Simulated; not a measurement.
All-electron atom: Re III in [Xe] 4f14 5d5.

Method: non-relativistic Kohn-Sham, r2SCAN, spin-polarised, spherical densities, point nucleus; open shells are filled with parallel spins first (spin-orbit coupling, left out, can overturn this in heavy ions); meta-GGA in the generalised Kohn-Sham scheme; relativity is left out, which matters for an element this heavy; computed with a radial shooting solver on a logarithmic mesh with Libxc functionals.

Energy parts (Ry):
total: -31575.9545
kinetic: 31567.9449
electron-nucleus: -75111.1658
Hartree: 12595.1564
exchange-correlation: -627.8900

Orbitals (lengths in bohr, moments of r in powers of bohr; <r^-3> diverges for s and p1/2; r(max) is where P^2 peaks; r(90%) holds 90 % of the orbital's charge):
\begin{tabular}{lrrrrr}
orbital & occ. & eigenvalue (Ry) & <r^-3> & r(max) & r(90%) \\ \hline
1s up & 1 & -4825.846 & - & 0.01340 & 0.0359 \\
1s down & 1 & -4825.848 & - & 0.01340 & 0.0359 \\
2s up & 1 & -798.5514 & - & 0.07294 & 0.131 \\
2s down & 1 & -798.5171 & - & 0.07294 & 0.131 \\
2p up & 3 & -765.5643 & 14800 & 0.05666 & 0.116 \\
2p down & 3 & -765.5402 & 14800 & 0.05665 & 0.116 \\
3s up & 1 & -184.7799 & - & 0.2000 & 0.315 \\
3s down & 1 & -184.7770 & - & 0.2000 & 0.315 \\
3p up & 3 & -169.4571 & 3185 & 0.1885 & 0.307 \\
3p down & 3 & -169.4521 & 3185 & 0.1885 & 0.307 \\
3d up & 5 & -140.9528 & 560.8 & 0.1489 & 0.280 \\
3d down & 5 & -140.9350 & 560.8 & 0.1489 & 0.280 \\
4s up & 1 & -38.81113 & - & 0.4494 & 0.688 \\
4s down & 1 & -38.79422 & - & 0.4494 & 0.688 \\
4p up & 3 & -32.30816 & 727.1 & 0.4501 & 0.706 \\
4p down & 3 & -32.28911 & 726.3 & 0.4502 & 0.706 \\
4d up & 5 & -20.47083 & 111.4 & 0.4462 & 0.750 \\
4d down & 5 & -20.44516 & 111.3 & 0.4463 & 0.750 \\
4f up & 7 & -5.00593 & 21.86 & 0.4121 & 0.924 \\
4f down & 7 & -4.96195 & 22.02 & 0.4120 & 0.914 \\
5s up & 1 & -6.49742 & - & 1.032 & 1.65 \\
5s down & 1 & -6.25330 & - & 1.024 & 1.63 \\
5p up & 3 & -4.59145 & 104.7 & 1.108 & 1.84 \\
5p down & 3 & -4.30908 & 109.7 & 1.096 & 1.81 \\
5d up & 5 & -1.73993 & 8.830 & 1.391 & 2.63 \\
5d down & 0 & -1.37311 & 9.383 & 1.355 & 2.67 \\
\end{tabular}

The highest occupied level is 5d up at -23.673 eV. The density falls to 0.001 e/bohr^3 at r = 3.60 bohr.

Timing: the calculation behind this took 0.38 s of wall time on one thread (processor not recorded).
